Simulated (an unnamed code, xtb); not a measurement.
System: MgI, charge 0, multiplicity 2. SMILES: [Mg][I]

Atoms: Mg1, I2. Bonds: Mg1-I2.

Optimised bond lengths (Å) and angles (degrees) at several levels: GFN2-xTB with xtb; SVWN5/def2-TZVP with the unnamed code; wB97X-V/def2-TZVP with the unnamed code.

```csv
coordinate,GFN2-xTB,SVWN5/def2-TZVP,wB97X-V/def2-TZVP
Mg1-I2,2.700,…,2.582
```

Q: What belongs in the gaps?

A: 
- Mg1-I2, SVWN5/def2-TZVP: 2.572
